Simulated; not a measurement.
Species: C4H5, net charge -1, singlet state. 
Geometry from a B3LYP-D3(BJ)/def2-TZVP optimisation:
```
C
C 1 1.3581
C 1 1.3750 2 155.70
H 2 1.0851 1 121.19 3 178.27
H 3 1.0859 1 128.01 2 54.87
H 2 1.0875 4 117.05 1 176.62
C 1 1.4923 2 139.97 4 -14.32
H 7 1.0967 1 122.08 2 80.55
H 7 1.1021 8 111.57 3 -154.05
```
Charge -1, spin multiplicity 1.

Basis-set convergence of Hartree-Fock and MP2 correlation energies (hartree) with the program. Cores are frozen in MP2, double hybrids, RPA and coupled cluster. Open shells: UHF or UKS. Spin-orbit coupling is left out. No relativistic terms. This anion needs diffuse functions, which these sets lack.

```
basis    functions       E(HF)  E(corr, MP2)
-------  ---------  ----------  ------------
cc-pVDZ  not given  -154.23614      -0.55265
cc-pVTZ        190  -154.28330      -0.67510
cc-pVQZ        370           ?             ?
```

Question: Some entries are withheld; supply them.

Answer: 
- cc-pVQZ, E(HF): -154.29597
- cc-pVQZ, E(corr, MP2): -0.71784
